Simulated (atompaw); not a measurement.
## How hard is this phosphorus PAW (atompaw) potential?

```
Element                 : P
Generator               : atompaw 4.2.0.5
Type                    : PAW
Functional              : LDA (PW92)
Relativity              : scalar-relativistic
Frozen core             : [Ne]
Valence charge          : 5
Reference configuration : 3s2 3p2 (charge +1)
Partial waves           : 3s (bound): rc 1.55 bohr; 3s channel at -0.85 Ry: rc 1.55 bohr; 3p (bound): rc 1.55 bohr; 3p channel at 0.3 Ry: rc 1.55 bohr; 3d channel at -0.15 Ry: rc 1.55 bohr
Local potential         : vpsmatchnc scheme with l = 3 at 1 Ry, radius 1.35 bohr
Core correction         : smooth core density matched at 1.10 bohr
Augmentation charge     : besselshape compensation charge, radius 1.40 bohr; PAW radius 1.55 bohr; waves and projectors: custom polynom2 7 10 vanderbiltortho
```

The pseudo-atom Hamiltonian at the reference potential is diagonalised in spherical Bessel functions j_l(qr) that vanish at 20 bohr, with q² up to the cutoff. All-electron valence levels (Ry): 3s -1.7141, 3p -1.0511.

Q: How do the lowest levels (Ry) of each channel move with the cutoff, and are there ghosts?

A:

| cutoff (Ry) | s #1 | s #2 | p #1 | d #1 | f #1 | f #2 | Σ f·Δε (mRy) |
| --- | --- | --- | --- | --- | --- | --- | --- |
| 8 | -1.7141 | -0.3599 | -1.0437 | -0.2663 | -0.0492 | 0.0497 | 14.7 |
| 10 | -1.7155 | -0.3600 | -1.0493 | -0.2746 | -0.0492 | 0.0497 | 6.4 |
| 12 | -1.7162 | -0.3601 | -1.0508 | -0.2804 | -0.0492 | 0.0497 | 4.9 |
| 15 | -1.7163 | -0.3601 | -1.0510 | -0.2841 | -0.0492 | 0.0497 | 4.6 |
| 18 | -1.7208 | -0.6327 | -1.0510 | -0.2868 | -0.0492 | 0.0497 | 13.5 |
| 21 | -10.3343 | -1.7138 | -1.0510 | -0.2875 | -0.0492 | 0.0497 | 0.6 |
| 25 | -24.4201 | -1.7140 | -1.0511 | -0.2878 | -0.0492 | 0.0497 | 0.1 |
| 30 | -49.3644 | -1.7140 | -1.0511 | -0.2879 | -0.0492 | 0.0497 | 0.1 |
| 400 | -103.2389 | -1.7141 | -1.0511 | -0.2880 | -0.0492 | 0.0497 | 0.0 |

Result: ghost state, extra bound levels that the all-electron valence spectrum of the same l lacks: s at -1404.6 eV (a true bound ghost makes a file unfit for plane-wave use); 10 mRy is reached at 21 Ry and 1 mRy at 21 Ry.

Time and hardware: the atompaw run behind this needed 0.65 s of wall time on one thread (processor not recorded).
